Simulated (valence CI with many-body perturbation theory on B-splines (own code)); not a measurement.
The numbers below are computed, except where a source is named.
## From CI to CI+MBPT in Pa LIX

Level of theory: configuration interaction combined with many-body perturbation theory (CI+MBPT): five valence electrons over a frozen Dirac-Fock core [Ar] 3d10, radial functions for each j: 9 s, 9 p, 8 d, 6 f, 3 g, 1 h, with the one-electron correlation potential Σ1 (screened to all orders), the two-electron term Σ2, the three-electron term Σ3, Breit, model QED; selected single and double excitations, second order for the rest (own B-spline code, finite nucleus).

The last digits are not significant, and no measured levels were compared; by estimate large intervals hold to a few tenths of a per cent, small ones and those within an open d or f shell to about a per cent. Among the levels kept, up to 350 cm⁻¹ of a level comes from second order outside the variational space, and about a tenth of that is noise between levels of different J, which matters for small intervals.

Each rung adds one term. CI alone is the Dirac-Coulomb CI over the frozen core; QED comes last and gives the full result, which names the levels. Energies are above (4s^2 4p1/2^2 4p3/2) J=3/2 on the same rung, in eV.

Levels are named by their leading jj configuration (3d3/2^4 stands for four electrons in 3d with j = 3/2), which in mixed levels can hold well under half, so a name can repeat and another be missing. Letters in brackets count levels of one name in rising energy.

| Level | CI alone | Σ1 | Σ2 | Σ3 | Breit | QED | Full |
| --- | --- | --- | --- | --- | --- | --- | --- |
| (4s^2 4p1/2^2 4d3/2) J=3/2 | 218.06 | -0.342 | -0.279 | +0.031 | -0.459 | -0.689 | 216.32 |
| (4s^2 4p1/2 4p3/2^2) J=3/2 | 284.98 | +0.462 | +0.444 | +0.031 | -3.135 | +0.178 | 282.96 |
| (4s^2 4p1/2^2 4d5/2) J=5/2 | 289.07 | -0.158 | -0.732 | +0.016 | -1.602 | -0.551 | 286.04 |
| (4s^2 4p1/2 4p3/2^2) J=5/2 | 292.36 | +0.463 | +0.357 | +0.009 | -3.258 | +0.176 | 290.10 |
| (4s^2 4p1/2 4p3/2^2) J=1/2 | 301.64 | +0.464 | +0.244 | -0.017 | -3.087 | +0.176 | 299.42 |
| (4s 4p1/2^2 4p3/2^2) J=5/2 | 431.88 | +0.281 | +0.306 | +0.077 | -0.950 | -2.588 | 429.01 |
| (4s 4p1/2^2 4p3/2^2) J=1/2 | 452.81 | +0.281 | -0.086 | +0.034 | -0.862 | -2.545 | 449.63 |
| (4s 4p1/2^2 4p3/2^2) J=3/2 | 455.13 | +0.274 | -0.364 | +0.046 | -1.049 | -2.450 | 451.59 |
| (4s^2 4p1/2 4p3/2 4d3/2) J=5/2 [a] | 501.69 | +0.120 | +0.199 | +0.073 | -3.746 | -0.513 | 497.82 |
| (4s^2 4p1/2 4p3/2 4d3/2) J=3/2 [a] | 502.83 | +0.123 | +0.097 | +0.071 | -3.641 | -0.542 | 498.94 |
| (4s^2 4p1/2 4p3/2 4d3/2) J=1/2 [a] | 502.74 | +0.121 | +0.153 | +0.076 | -3.576 | -0.515 | 499.00 |
| (4s^2 4p1/2 4p3/2 4d3/2) J=7/2 | 509.44 | +0.122 | +0.142 | +0.048 | -3.894 | -0.508 | 505.35 |
| (4s^2 4p1/2^2 4f5/2) J=5/2 | 527.53 | -0.225 | -0.736 | -0.177 | -2.171 | -0.705 | 523.52 |
| (4s^2 4p1/2 4p3/2 4d3/2) J=5/2 [b] | 530.19 | +0.129 | -0.878 | -0.008 | -3.696 | -0.537 | 525.20 |
| (4s^2 4p1/2 4p3/2 4d3/2) J=3/2 [b] | 533.22 | +0.142 | -1.219 | -0.014 | -3.466 | -0.678 | 527.98 |
| (4s^2 4p1/2 4p3/2 4d3/2) J=1/2 [b] | 534.12 | +0.135 | -1.051 | -0.009 | -3.498 | -0.596 | 529.10 |
| (4s^2 4p1/2^2 4f7/2) J=7/2 | 549.18 | -0.092 | -0.738 | -0.205 | -2.913 | -0.634 | 544.60 |
| (4s^2 4p1/2 4p3/2 4d5/2) J=7/2 [a] | 562.12 | +0.300 | +0.155 | +0.086 | -4.740 | -0.363 | 557.56 |
| (4s^2 4p1/2 4p3/2 4d5/2) J=9/2 | 570.67 | +0.302 | +0.095 | +0.051 | -4.966 | -0.364 | 565.78 |

The middle columns are the shifts that each term adds.

Q: How does the ionisation energy move along the ladder, and which term matters most?

A: CI alone 3713.4, + Σ1 3715.1, + Σ2 3715.6, + Σ3 3715.2, + Breit 3711.9, + QED 3711.5 eV. The largest step is Breit, -3.3 eV. NIST lists 3709 ± 6 eV (theoretical).

The calculation behind this took 3.5 min of wall time on one thread of Arm Neoverse V2. The host was shared with other jobs, which can slow a run.
